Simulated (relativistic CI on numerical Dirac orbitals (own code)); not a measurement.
Slater and spin-orbit integrals, Db¹¹⁺

These numbers are calculated, not measured: Dirac-Coulomb-Breit CI, separate exchange-only KLI orbitals for each configuration, model QED, unscaled Slater integrals (own radial code, finite nucleus).

Slater integrals F^k, G^k are unscaled and averaged over j, outside the closed core [Xe] 4f14 5d10; ζ comes from projecting the Hamiltonian with its Breit term on Σ l·s of the shell.

- 5f⁸6s²6p⁶: F^2(5f,5f) = 128410, F^4(5f,5f) = 86061, F^6(5f,5f) = 64113, ζ(5f) = 9017.2 cm⁻¹; <r>(5f) = 0.793, <r^2>(5f) = 0.724 (bohr units).
- 5f⁹6s²6p⁵: F^2(5f,5f) = 127230, F^4(5f,5f) = 85194, F^6(5f,5f) = 63430, ζ(5f) = 8700.1, F^2(5f,6p) = 81583, G^2(5f,6p) = 41896, G^4(5f,6p) = 33527, ζ(6p) = 178840 cm⁻¹; <r>(5f) = 0.8, <r^2>(5f) = 0.7373, <r>(6p) = 1.198, <r^2>(6p) = 1.598 (bohr units).
- 5f¹⁰6s6p⁵: F^2(5f,5f) = 126430, F^4(5f,5f) = 84607, F^6(5f,5f) = 62968, ζ(5f) = 8562.6, G^3(5f,6s) = 56280, F^2(5f,6p) = 81222, G^2(5f,6p) = 42032, G^4(5f,6p) = 33556, G^1(6s,6p) = 108280, ζ(6p) = 174290 cm⁻¹; <r>(5f) = 0.8048, <r^2>(5f) = 0.7467, <r>(6s) = 1.035, <r^2>(6s) = 1.189, <r>(6p) = 1.204, <r^2>(6p) = 1.614 (bohr units).

Averages of the first 3 configurations, taken without configuration mixing, which lowers the lowest level and can move excited configurations by several eV; other configurations of the list can lie among them:

| Configuration | Parity | States | Average energy above the lowest level (eV) |
| --- | --- | --- | --- |
| 5f⁸6s²6p⁶ | even | 3003 | 32.4 |
| 5f⁹6s²6p⁵ | even | 12012 | 26.6 |
| 5f¹⁰6s6p⁵ | odd | 12012 | 80.5 |

Timing: the run behind this needed 1.5 s (wall time) on one thread (processor not recorded).
